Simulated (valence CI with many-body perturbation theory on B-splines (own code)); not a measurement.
**E1 transitions of Rg30+**

Computed by relativistic CI+MBPT: three valence electrons over a frozen Dirac-Fock core [Xe] 4f14 5d10, radial functions for each j: 8 s, 8 p, 9 d, 9 f, 6 g, 3 h, 2 i, with the one-electron correlation potential Σ1, the two-electron term Σ2, the three-electron term Σ3, Breit, model QED; selected CI, second order for the rest (own B-spline code, finite nucleus).

The last digits are not significant, and no measured levels were compared; by estimate large intervals hold to a few tenths of a per cent, small ones and those within an open d or f shell to about a per cent. Core correlation moves these levels by up to 11000 cm⁻¹, and in measured spectra 5 to 20 % of such shifts remained as error; rates that hang on mixing are uncertain with them. The start configuration was taken from a lighter ion of the sequence.

Lines 1 to 50 of 186 in falling wavelength, among levels below 32.630 eV, chosen from the strongest by gf and those to the six lowest levels. Wavelengths and rates use the calculated energies. Electric multipoles are in the length gauge, E1 and E2 with the static RPA response of the core. Weak lines are less certain than strong ones. Lines between different terms over intervals too small for the method are left out, as are lines whose strength nearly cancels. Where a level lies close to another of its J and parity, the split of strength between their lines is uncertain. The highest levels of a list are the least certain.

Levels are named by their leading jj configuration (3d3/2^4 stands for four electrons in 3d with j = 3/2), which in mixed levels can hold well under half, so a name can repeat and another be missing. Letters in brackets count levels of one name in rising energy.

```csv
λ vac (Å),Upper,Lower,A (s⁻¹),S (a.u.) with core polarisation,S without
9874,(5f5/2 5f7/2^2) J=9/2 [c],(5f5/2 5f7/2 6s) J=7/2 [b],3.27e+01,1.56e-04,2.33e-04
7393,(5f5/2 5f7/2 6s) J=9/2 [b],(5f5/2 5f7/2^2) J=11/2 [b],1.09e+02,2.17e-04,3.16e-04
6383,(5f7/2^2 6s) J=13/2,(5f7/2^3) J=11/2,8.59e+01,1.54e-04,2.29e-04
5810,(5f5/2^2 6s) J=7/2,(5f5/2^2 5f7/2) J=5/2 [a],2.57e+00,1.99e-06,2.74e-06
5318,(5f5/2^2 6s) J=5/2,(5f5/2^2 5f7/2) J=3/2 [b],2.26e+02,1.01e-04,1.52e-04
5106,(5f5/2 5f7/2 6s) J=9/2 [b],(5f5/2 5f7/2^2) J=9/2 [b],1.87e+02,1.23e-04,1.82e-04
4340,(5f7/2^3) J=11/2,(5f5/2 5f7/2 6s) J=11/2 [b],2.32e+02,1.12e-04,1.73e-04
3846,(5f5/2^2 6s) J=7/2,(5f5/2^2 5f7/2) J=9/2 [a],1.12e+02,2.52e-05,3.68e-05
3793,(5f5/2 5f7/2 6s) J=5/2 [b],(5f5/2 5f7/2^2) J=3/2 [b],4.86e+02,7.86e-05,1.20e-04
3733,(5f7/2^2 6s) J=11/2,(5f7/2^3) J=11/2,9.49e+02,2.92e-04,4.31e-04
3615,(5f5/2^2 6s) J=5/2,(5f5/2^2 5f7/2) J=7/2 [b],3.38e+02,4.74e-05,6.78e-05
3604,(5f5/2 5f7/2 6s) J=9/2 [b],(5f5/2^2 5f7/2) J=7/2 [c],5.62e+02,1.30e-04,1.93e-04
3475,(5f5/2 6s^2) J=5/2 [b],(5f5/2 5f7/2 6s) J=3/2 [b],6.47e+02,8.04e-05,1.21e-04
3204,(5f7/2^3) J=11/2,(5f5/2 5f7/2 6s) J=13/2,1.77e+03,3.44e-04,5.21e-04
3117,(5f5/2 5f7/2 6s) J=9/2 [b],(5f5/2 5f7/2^2) J=11/2 [a],3.32e+02,4.97e-05,7.40e-05
2970,(5f5/2 5f7/2 6s) J=11/2 [b],(5f5/2 5f7/2^2) J=13/2 [b],3.51e+03,5.45e-04,8.06e-04
2966,(5f5/2^2 6s) J=3/2,(5f5/2^2 5f7/2) J=5/2 [a],1.52e+02,7.84e-06,1.20e-05
2952,(5f5/2 5f7/2^2) J=9/2 [a],(5f5/2^2 6s) J=9/2,3.81e+02,4.84e-05,7.31e-05
2950,(5f5/2 5f7/2^2) J=7/2 [c],(5f5/2 5f7/2 6s) J=9/2 [a],1.19e+03,1.21e-04,1.84e-04
2940,(5f5/2 5f7/2 6s) J=3/2 [b],(5f5/2 5f7/2^2) J=5/2 [b],1.97e+03,9.87e-05,1.46e-04
2888,(5f5/2 5f7/2 6s) J=9/2 [b],(5f5/2 5f7/2^2) J=7/2 [a],3.61e+02,4.29e-05,6.11e-05
2823,(5f5/2^2 6s) J=9/2,(5f5/2^2 5f7/2) J=9/2 [a],1.50e+02,1.67e-05,2.58e-05
2811,(5f5/2 5f7/2 6s) J=5/2 [a],(5f5/2 5f7/2^2) J=7/2 [a],2.38e+03,1.57e-04,2.33e-04
2810,(5f7/2^2 6s) J=7/2,(5f7/2^3) J=9/2,1.37e+03,1.20e-04,1.83e-04
2776,(5f5/2 5f7/2^2) J=5/2 [a],(5f5/2^2 6s) J=5/2,7.36e+02,4.66e-05,7.07e-05
2775,(5f7/2^2 6s) J=13/2,(5f7/2^3) J=15/2,7.53e+02,1.11e-04,1.63e-04
2756,(5f5/2 6s^2) J=5/2 [a],(5f5/2 5f7/2 6s) J=5/2 [a],7.21e+02,4.47e-05,6.50e-05
2746,(5f7/2^2 6s) J=7/2,(5f5/2 6s^2) J=5/2 [a],1.81e+03,1.48e-04,2.25e-04
2744,(5f5/2 5f7/2^2) J=7/2 [a],(5f5/2^2 6s) J=9/2,4.46e+02,3.64e-05,5.44e-05
2691,(5f5/2 5f7/2 6s) J=11/2 [b],(5f5/2 5f7/2^2) J=11/2 [b],9.77e+02,1.13e-04,1.64e-04
2688,(5f5/2 5f7/2 6s) J=9/2 [b],(5f5/2 5f7/2^2) J=9/2 [a],4.06e+02,3.89e-05,6.18e-05
2627,(5f7/2^3) J=9/2,(5f5/2 5f7/2 6s) J=9/2 [b],1.36e+03,1.22e-04,1.87e-04
2530,(5f5/2 5f7/2 6s) J=7/2 [b],(5f5/2 5f7/2^2) J=7/2 [a],6.50e+02,4.15e-05,6.39e-05
2472,(5f5/2 6s^2) J=5/2 [b],(5f5/2 5f7/2 6s) J=3/2 [a],7.78e+02,3.48e-05,5.37e-05
2454,(5f5/2^2 6s) J=5/2,(5f5/2^2 5f7/2) J=5/2 [a],2.83e+03,1.24e-04,1.81e-04
2314,(5f5/2 5f7/2 6s) J=11/2 [b],(5f5/2 5f7/2^2) J=9/2 [b],5.98e+02,4.39e-05,6.49e-05
2308,(5f5/2^2 5f7/2) J=7/2 [c],(5f5/2^2 6s) J=9/2,1.09e+03,5.29e-05,8.13e-05
2213,(5f5/2 6s^2) J=5/2 [a],(5f5/2 5f7/2 6s) J=7/2 [a],1.92e+03,6.14e-05,9.38e-05
2181,(5f5/2 5f7/2 6s) J=3/2 [b],(5f5/2 5f7/2^2) J=1/2,3.92e+03,8.03e-05,1.19e-04
2108,(5f5/2 5f7/2 6s) J=1/2,(5f5/2 5f7/2^2) J=3/2 [b],1.23e+04,1.14e-04,1.72e-04
2099,(5f7/2^2 6s) J=9/2,(5f5/2 5f7/2^2) J=9/2 [c],6.42e+03,2.93e-04,4.41e-04
1997,(5f5/2^2 6s) J=9/2,(5f5/2^2 5f7/2) J=11/2 [a],7.08e+01,2.78e-06,3.72e-06
1990,(5f5/2 5f7/2^2) J=3/2 [b],(5f5/2^2 6s) J=5/2,1.16e+04,1.80e-04,2.75e-04
1942,(5f5/2 5f7/2^2) J=9/2 [b],(5f5/2^2 6s) J=9/2,1.37e+03,4.97e-05,7.36e-05
1942,(5f7/2^3) J=9/2,(5f5/2 5f7/2 6s) J=11/2 [a],3.13e+03,1.13e-04,1.71e-04
1913,(5f5/2 5f7/2 6s) J=3/2 [b],(5f5/2 5f7/2^2) J=5/2 [a],5.97e+03,8.25e-05,1.18e-04
1906,(5f5/2 5f7/2 6s) J=11/2 [a],(5f5/2^2 5f7/2) J=9/2 [b],4.95e+03,2.03e-04,3.04e-04
1884,(5f7/2^2 6s) J=9/2,(5f5/2 5f7/2^2) J=7/2 [b],8.17e+03,2.70e-04,4.00e-04
1842,(5f5/2 5f7/2^2) J=5/2 [b],(5f5/2^2 6s) J=5/2,6.45e+03,1.19e-04,1.79e-04
1842,(5f5/2 5f7/2 6s) J=5/2 [b],(5f5/2 5f7/2^2) J=7/2 [a],1.98e+03,3.67e-05,5.55e-05
```

Cost: the run behind this took 2.8 min of wall time on one thread of Arm Neoverse V1. The host was shared, so the time is rough.
